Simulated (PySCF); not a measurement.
# Working out the ionisation energy of At⁺

At⁺ [Xe] 4f14 5d10 6s2 6p4 (3P) → At²⁺ [Xe] 4f14 5d10 6s2 6p3 (4S). Computed with PySCF 2.14 in aug-cc-pwCVTZ-PP with ECP60MDF, with a scalar-relativistic core potential. Frozen: nothing. Energies in hartree (1 hartree = 27.21139 eV):

| part | At⁺ (lower) | At²⁺ (upper) |
| --- | --- | --- |
| UHF | -261.031402 | -260.419570 |
| MP2 opposite-spin | -0.525738 | -0.501271 |
| MP2 same-spin | -0.281050 | -0.273272 |

What does Hartree-Fock give?

(-260.419570) − (-261.031402) = 0.611832 hartree = 16.649 eV.

What do MP2 and SCS-MP2 (6/5 opposite-spin, 1/3 same-spin) give?

The opposite-spin parts differ by 0.666 eV and the same-spin parts by 0.212 eV. MP2: 16.649 + (0.666) + (0.212) = 17.527 eV. SCS-MP2: 16.649 + 1.2 × (0.666) + (0.212)/3 = 17.519 eV.

Reference: 17.88 ± 0.02 eV (semi-empirical (NIST evaluation); NIST Atomic Spectra Database, ionization energies), between the lowest levels; spin-orbit coupling is absent from the calculation.

What remains against the reference includes basis incompleteness and correlation beyond second order.
